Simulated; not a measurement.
Input (SVWN5/def2-TZVPD):

Input:
```yaml
crystal:
  periodic: [false, false, false]
  atoms:
    - {symbol: Zn, position_ang: [-0.33633296, -0.31685854, -0.43001165]}
    - {symbol: Cl, position_ang: [1.70736839, 0.63245292, -0.98389702]}
    - {symbol: Cl, position_ang: [-1.11383964, -0.07329080, 1.74274111]}
basis:
  gaussian:
    orbitals: def2-TZVPD
hamiltonian:
  xc: {name: SVWN5}
total_charge: -1
magnetization: {spin_polarized: true, initial_magnetization: 1}
output: {forces: true}
```

End of the output:

```
WARN dft: RAYON_NUM_THREADS=1 ignored (pool sized by the plan → 1); use --threads N
Functional definition: SVWN5
integrals: 0.08 GiB planned
1024 factors; their error is unknown
mean field: 0.56 GiB planned
mean field evaluation 1: about -73308.2110 eV, gradient 4.2e1 eV
mean field evaluation 2: about -73299.1532 eV, gradient 9.4e1 eV
mean field evaluation 4: about -73311.1793 eV, gradient 3.5e0 eV
mean field evaluation 8: about -73311.1862 eV, gradient 5.6e-2 eV
mean field evaluation 16: about -73311.1862 eV, gradient 2.2e-5 eV
mean field -73311.18618114 eV, -2694.1364000502 hartree, gradient 2.2e-5 eV, S^2 0.751127; 0 other end points of the search recorded, 0 dependent functions left out
the calculation of the forces begins
reference -73311.18622643 eV, -2694.1364017144 hartree; 33, 32 occupied and 110, 111 virtual orbitals, 1024 factors
Total energy: -73311.18622643 eV, -2694.1364017144 hartree
Atom 0 at    -0.336333    -0.316859    -0.430012 Å, force     0.300401     0.283007     0.384071 eV/Å
Atom 1 at     1.707368     0.632453    -0.983897 Å, force    -0.456509    -0.218128     0.104005 eV/Å
Atom 2 at    -1.113840    -0.073291     1.742741 Å, force     0.156108    -0.064878    -0.488076 eV/Å
Dipole moment:    -0.148951    -0.140326    -0.190438 e Å
```
